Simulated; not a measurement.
Reactions of CH₆ClFSi₂ (`F[SiH](Cl)C[SiH3]`).

Calculated with an electronic-structure code (gas phase, PBE0-D4/def2-TZVP geometries, no zero-point term in ΔE). CCSD(T)/CBS is the MP2 limit (def2-TZVPP, def2-QZVPP) plus CCSD(T) − MP2 in def2-TZVPP, frozen cores. This one scheme is used for every species. Functionals use def2-TZVPP. Open shells (•) are unrestricted, without spin–orbit coupling. def2 core potentials past Kr. For Sn outer-core shells are correlated without core-valence functions, which leaves a few kJ/mol of doubt a bond. Each species was taken in one conformer, which may not be the lowest.

```
                                                                        reaction  PBE0-D4 (kcal/mol)  ωB97M-V (kcal/mol)  CCSD(T)/CBS(def2) (kcal/mol)
           `F[SiH](Cl)C[SiH3]` + `NC(O)(F)F` → `OC(F)(F)N[SiH3]` + `C[SiH](F)Cl`                -9.7               -11.1                         -10.8
                                       `F[SiH](Cl)C[SiH3]` → `C[SiH2][SiH](F)Cl`                 3.0                 6.2                           5.4
                            `F[SiH](Cl)C[SiH3]` + NH₃ → `NC[SiH3]` + `F[SiH2]Cl`                27.6                27.8                          28.1
                                 `F[SiH](Cl)C[SiH3]` + H₂ → `C[SiH](F)Cl` + SiH₄                -4.7                -4.8                          -4.4
                   `F[SiH](Cl)C[SiH3]` + `CC=S` → `CC(=S)[SiH](F)Cl` + `C[SiH3]`                 2.6                 2.9                           2.7
`F[SiH](Cl)C[SiH3]` + `[NH2][SnH2][OH]` → `[OH][SnH2][NH][SiH3]` + `C[SiH](F)Cl`               -13.8               -14.8                         -15.3
                              `F[SiH](Cl)C[SiH3]` → `[CH2][SiH3]`• + `F[SiH]Cl`•                94.3                99.1                          98.8
            `F[SiH](Cl)C[SiH3]` + `FC1BO1` → `F[Si@H](Cl)[C@H]1BO1` + `FC[SiH3]`                16.3                15.9                          15.3
                          `F[SiH](Cl)C[SiH3]` + HCl → `[SiH3]C[SiH](Cl)Cl` + H–F                 8.3                10.3                           9.5
                      `F[SiH](Cl)C[SiH3]` + SiH₄ → `F[SiH]([SiH3])C[SiH3]` + HCl                25.7                29.5                          28.0
```

Largest T1 diagnostic: 0.016, for `CC=S`.

Wall times of runs on species here (2 to 14 atoms): PBE0-D4/def2-TZVPP single point (24 runs), 0.05 to 14 s each on 2 to 4 threads, plus one NVIDIA H100 GPU for one of the runs; B97M-V/def2-TZVPP single point (18 runs), 0.15 to 24 s each on 2 to 4 threads; MP2/def2-QZVPP single point (16 runs), 3.8 to 83 s each on 2 to 4 threads, plus one NVIDIA H100 GPU for one of the runs; PBE0-D4/def2-TZVP vibrational analysis (18 runs), 0.15 s to 8 min each on 2 to 4 threads. They ran on various AMD EPYC, Arm Neoverse and Intel Xeon processors (where recorded). Some hosts and some GPUs were shared with other jobs. The program was a development build.
